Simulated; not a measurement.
Reactions of BrH3O2Sn, SMILES `[OH][SnH]([OH])[Br]`.

Program: an electronic-structure code. Geometries: PBE0-D4/def2-TZVP. ΔE: electronic, gas phase. CBS: MP2 limit from def2 TZ/QZ plus the TZ coupled-cluster correction, frozen cores. This one scheme is used for every species. Elements past krypton have def2 core potentials. For Br, Mo, Sb, Sn outer-core shells are correlated without core-valence functions, which leaves a few kJ/mol of doubt a bond. Scalar relativity is left out up to krypton. Each species was taken in one conformer, which may not be the lowest.

Q: Order these by ΔE at CCSD(T)/CBS, lowest first. (Best estimate.)
A. `[OH][SnH]([OH])[Br]` + `ClC[SiH2][SbH2]` → `[OH][SnH]([Cl])[Br]` + `OC[SiH2][SbH2]`
B. `[OH][SnH]([OH])[Br]` + `[CH3][Al]([SH])[Br]` → `[CH3][SnH]([OH])[OH]` + `[SH][Al]([Br])[Br]`
C. `[OH][SnH]([OH])[Br]` + `NC(F)(S)C=O` → `[OH][Sn]([OH])([F])[Br]` + `NC(S)C=O`
D. `[OH][SnH]([OH])[Br]` + `CO[SiH](N)Cl` → `C[O][SnH]([OH])[OH]` + `N[SiH](Cl)Br`
E. `[OH][SnH]([OH])[Br]` + `PS` → `[OH][SnH2][Br]` + `OPS`
F. `[OH][SnH]([OH])[Br]` + `O[SiH](O)[SiH](Cl)Cl` → `[OH][Sn]([OH])([OH])[Br]` + `O[SiH2][SiH](Cl)Cl`
G. `[OH][SnH]([OH])[Br]` + `[Cl][Al]([Br])[Br]` → `[OH][SnH]([OH])[Cl]` + `[Br][Al]([Br])[Br]`
H. `[OH][SnH]([OH])[Br]` + `[CH3][Mo]([NH2])(=[O])=[O]` → `[CH3][SnH]([OH])[Br]` + `[NH2][Mo](=[O])(=[O])[OH]`

A: C (-25.3 kcal/mol), H (-13.9 kcal/mol), B (-8.6 kcal/mol), A (-5.7 kcal/mol), G (+3.2 kcal/mol), E (+5.5 kcal/mol), F (+20.6 kcal/mol), D (+22.9 kcal/mol).

Largest T1 diagnostic: 0.025, for `[NH2][Mo](=[O])(=[O])[OH]`.

Wall-clock times of runs on species here (4 to 11 atoms): PBE0-D4/def2-TZVP relaxation (25 runs), 6 s to 2.4 min each on 2 to 4 threads, plus one NVIDIA H100 GPU for 2 of the runs; PBE0-D4/def2-TZVP vibrational analysis (20 runs), 20 s to 6.4 min each on 2 to 4 threads, plus one NVIDIA H100 GPU for one of the runs. They ran on various AMD EPYC, Arm Neoverse and Intel Xeon processors (where recorded). Some hosts and some GPUs were shared with other jobs. The program was a development build.
